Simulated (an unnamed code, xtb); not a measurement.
One start, two levels: Sb2Br2, start arrangement: cis-bent.

```xyz
4

Sb    -0.3701    -1.7393    -0.1976
Sb     0.4890     0.0817     1.7192
Br    -0.8892    -0.9300    -2.6121
Br     0.7703     2.5876     1.0905
```
Charge 0, spin multiplicity 1.

With GFN2-xTB as run in xtb 6.7.1 the first stationary point (minimum) lies 5.95 kcal/mol below the start; the network of the start is kept, and the end is a cis-bent chain Br–Sb–Sb–Br; point group C2v.

Problem. What does PBE0-D3(BJ)/def2-TZVP with def2 ECPs, restricted (unnamed code) give from the same start?

Solution. The same connectivity: the first stationary point (minimum) lies 10.8 kcal/mol below the start; the network of the start is kept, and the end is a cis-bent chain Br–Sb–Sb–Br; point group C2v.
Distances (Å): Sb1–Sb2 2.651, Sb1–Br3 2.491, Sb2–Br4 2.491; angles (°): Sb2–Sb1–Br3 103.0, Sb1–Sb2–Br4 103.0. Spin–orbit coupling is left out, which matters for heavy atoms.
PBE0-D3(BJ): Another start of this set ends 2.89 kcal/mol lower at this level (a trans-bent chain Br–Sb–Sb–Br; that end against this one: sorted bond angles differing by up to 10°; Br–Sb–Sb–Br torsions 180° against 0°; C2h). Bonds are judged by distance (1.2 times the sum of covalent radii, 1.32 for bridging hydrogen, 1.5 where pieces are held stiffly; atoms across a flat four-ring of two O, N, S or halogen bridges, and doubly bridged s-block atoms, are not joined).
